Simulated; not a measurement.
Reactions of `[InH3]`.

Gas-phase electronic energies from the program, PBE0-D4/def2-TZVP geometries. CCSD(T)/CBS is the MP2 limit (def2-TZVPP, def2-QZVPP) plus CCSD(T) − MP2 in def2-TZVPP, frozen cores. This one scheme is used for every species. Functionals use def2-TZVPP. No spin–orbit coupling; open shells (•) take unrestricted orbitals. def2 core potentials past Kr. For As, Ga, In outer-core shells are correlated without core-valence functions, which leaves a few kJ/mol of doubt a bond. Scalar relativity is left out up to krypton. One conformer a species, not always the lowest.

```json
{"reaction": "`[InH3]` + `FCC(F)CC(F)F` → `F[CH](F)[InH2]` + `CC(F)CF`", "CCSD(T)/CBS(def2) (kJ/mol)": "?"}
{"reaction": "`[InH3]` + `C[SiH2]C[AsH2]` → `[AsH2][InH2]` + `C[SiH2]C`", "CCSD(T)/CBS(def2) (kJ/mol)": "-112"}
{"reaction": "`[InH3]` + `CC(C)[O][Ga]([SH])[CH](C)C` → `C[CH](C)[InH2]` + `C[CH](C)[Ga]([OH])[SH]`", "CCSD(T)/CBS(def2) (kJ/mol)": "-41"}
{"reaction": "`[InH3]` + `[OH]`• → `[InH2]`• + H₂O", "CCSD(T)/CBS(def2) (kJ/mol)": "-208"}
{"reaction": "`[InH3]` + `[CH3]`• → `[InH2]`• + CH₄", "CCSD(T)/CBS(def2) (kJ/mol)": "-151"}
{"reaction": "`[InH3]` + `CC[N](C)[Al]([Cl])[Cl]` → `CC[N](C)[InH2]` + `[Cl][AlH][Cl]`", "CCSD(T)/CBS(def2) (kJ/mol)": "?"}
```

(1) Fill in the missing values. (An estimate is asked.)

Largest T1 diagnostic: 0.018, for `[InH2]`•.

Answers

(1) The program gave: `[InH3]` + `FCC(F)CC(F)F` → `F[CH](F)[InH2]` + `CC(F)CF`: +26.1 kJ/mol; `[InH3]` + `CC[N](C)[Al]([Cl])[Cl]` → `CC[N](C)[InH2]` + `[Cl][AlH][Cl]`: +59.2 kJ/mol.

Wall times of runs on species here (2 to 24 atoms): PBE0-D4/def2-TZVPP single point (18 runs), 0.2 to 9.5 s each on 2 to 8 threads, plus one NVIDIA H100 GPU for 4 of the runs; PBE0-D4/def2-TZVP vibrational analysis (14 runs), 0.8 s to 10 min each on 2 to 8 threads, plus one NVIDIA H100 GPU for one of the runs. They ran on various AMD EPYC and Arm Neoverse processors (where recorded). Some hosts and some GPUs were shared, and the program was a development build.
